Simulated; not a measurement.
The numbers below are computed, except where a source is named.
All-electron atom: Np I in [Rn] 5f4 6d1 7s2. Code: a radial shooting solver on a logarithmic mesh with Libxc functionals. Model: Dirac Kohn-Sham, BLYP, spin-unpolarised, spherical densities, finite nucleus; open shells are shared between the two j in proportion to 2j + 1; Fermi nuclear charge, rms radius 5.7436 fm.

Unscreened Slater integrals over Kohn-Sham orbitals (hartree). Large and small components are both included.

| integral | value |
|---|---|
| F0(6d5/2,6d5/2) | 0.27088 |
| F2(6d5/2,6d5/2) | 0.13557 |
| F4(6d5/2,6d5/2) | 0.087620 |
| F0(6d5/2,6d3/2) | 0.28079 |
| F2(6d5/2,6d3/2) | 0.14074 |
| G2(6d5/2,6d3/2) | 0.14036 |
| G4(6d5/2,6d3/2) | 0.090940 |
| F0(6d5/2,5f7/2) | 0.34619 |
| F2(6d5/2,5f7/2) | 0.10777 |
| F4(6d5/2,5f7/2) | 0.057043 |
| G1(6d5/2,5f7/2) | 0.071499 |
| G3(6d5/2,5f7/2) | 0.049873 |
| G5(6d5/2,5f7/2) | 0.036563 |
| F0(6d5/2,7s1/2) | 0.24185 |
| G2(6d5/2,7s1/2) | 0.10088 |
| F0(6d3/2,6d3/2) | 0.29183 |
| F2(6d3/2,6d3/2) | 0.14731 |
| F0(6d3/2,5f7/2) | 0.36777 |
| F2(6d3/2,5f7/2) | 0.12152 |
| G3(6d3/2,5f7/2) | 0.058989 |
| G5(6d3/2,5f7/2) | 0.043148 |
| F0(6d3/2,7s1/2) | 0.24818 |
| G2(6d3/2,7s1/2) | 0.096080 |
| F0(5f7/2,5f7/2) | 0.63898 |
| F2(5f7/2,5f7/2) | 0.30935 |
| F4(5f7/2,5f7/2) | 0.19916 |
| F6(5f7/2,5f7/2) | 0.14520 |
| F0(5f7/2,7s1/2) | 0.28408 |
| G3(5f7/2,7s1/2) | 0.020215 |
| F0(7s1/2,7s1/2) | 0.22508 |

Cost: the calculation behind this took 0.2 s of wall time on one thread (processor not recorded).
